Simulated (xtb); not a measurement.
The aim was a calculation of HO (SMILES [OH]), doublet, geometry from GFN2-xTB with GFN2-xTB run with xtb.

Here is a job for xtb.
```
$ xtb mol.xyz --gfn 2 --chrg 0 --uhf 1 --json

# file mol.xyz
1

O    -0.00000000   -0.00000000   -0.10703614
```

What the program printed (banner, timings and long lists left out):

```
   ID    Z sym.   atoms
    1    8 O      1

           -------------------------------------------------
          |                Calculation Setup                |
           -------------------------------------------------

           -------------------------------------------------
          |                 G F N 2 - x T B                 |
           -------------------------------------------------

          ...................................................
          :                      SETUP                      :
          :.................................................:
          :  # basis functions                   4          :
          :  # atomic orbitals                   4          :
          :  # shells                            2          :
          :  # electrons                         6          :
          :  max. iterations                   250          :
          :  Hamiltonian                  GFN2-xTB          :
          :  restarted?                      false          :
          :  GBSA solvation                  false          :
          :  PC potential                    false          :
          :  electronic temp.          300.0000000     K    :
          :  accuracy                    1.0000000          :
          :  -> integral cutoff          0.2500000E+02      :
          :  -> integral neglect         0.1000000E-07      :
          :  -> SCF convergence          0.1000000E-05 Eh   :
          :  -> wf. convergence          0.1000000E-03 e    :
          :  Broyden damping             0.4000000          :
          :  net charge                          0          :
          :  unpaired electrons                  1          :
          ...................................................

 iter      E             dE          RMSdq      gap      omega  full diag
   1     -3.7694211 -0.376942E+01  0.101E-09    0.00       0.0  T
   2     -3.7694211 -0.164313E-13  0.907E-10    0.00       0.0  T
   3     -3.7694211  0.164313E-13  0.850E-10    0.00       0.0  T

   *** convergence criteria satisfied after 3 iterations ***

         :::::::::::::::::::::::::::::::::::::::::::::::::::::
         ::                     SUMMARY                     ::
         :::::::::::::::::::::::::::::::::::::::::::::::::::::
         :: total energy              -3.769421097051 Eh    ::
         :: gradient norm              0.000000000000 Eh/a0 ::
         :: HOMO-LUMO gap              0.000000000000 eV    ::
[...]
         :: total charge               0.000000000000 e     ::
         :::::::::::::::::::::::::::::::::::::::::::::::::::::

           -------------------------------------------------
          |                Property Printout                |
           -------------------------------------------------

    * Orbital Energies and Occupations

         #    Occupation            Energy/Eh            Energy/eV
      -------------------------------------------------------------
         1        2.0000           -0.7434383             -20.2300
         2        1.3333           -0.5697291             -15.5031
         3        1.3333           -0.5697291             -15.5031 (HOMO)
         4        1.3333           -0.5697291             -15.5031 (LUMO)
      -------------------------------------------------------------
                  HL-Gap            0.0000000 Eh            0.0000 eV
             Fermi-level           -0.5690705 Eh          -15.4852 eV

     #   Z          covCN         q      C6AA      α(0)
     1   8 O        0.000     0.000    15.568     5.197

 Mol. C6AA /au·bohr⁶  :         15.568032
 Mol. C8AA /au·bohr⁸  :        314.171359
 Mol. α(0) /au        :          5.196904

Wiberg/Mayer (AO) data.
largest (>0.10) Wiberg bond orders for each atom

 ---------------------------------------------------------------------------
     #   Z sym  total        # sym  WBO       # sym  WBO       # sym  WBO
 ---------------------------------------------------------------------------
     1   8 O    0.000
 ---------------------------------------------------------------------------

molecular dipole:
                 x           y           z       tot (Debye)
 q only:        0.000       0.000      -0.000
   full:        0.000       0.000      -0.000       0.000
molecular quadrupole (traceless):
                xx          xy          yy          xz          yz          zz
 q only:       -0.000       0.000      -0.000       0.000       0.000       0.000
  q+dip:       -0.000       0.000      -0.000       0.000       0.000       0.000
   full:       -0.000       0.000      -0.000       0.000       0.000       0.000

           -------------------------------------------------
          | TOTAL ENERGY               -3.769421097051 Eh   |
          | GRADIENT NORM               0.000000000000 Eh/α |
          | HOMO-LUMO GAP               0.000000000000 eV   |
           -------------------------------------------------

normal termination of xtb
```

Question: Diagnose this run.

Answer: The line of atom 2 (H) was lost. The run ends without an error, but with the wrong result: -3.76942 Eh against -4.42837 Eh for the correct input (413.5 kcal/mol). Signs: gap 0.00 eV in place of 16.87 eV. Mend: put the missing hydrogen line back.
```diff
 # file mol.xyz
-1
+2
+H      0.00000000     0.00000000     0.85628915
```
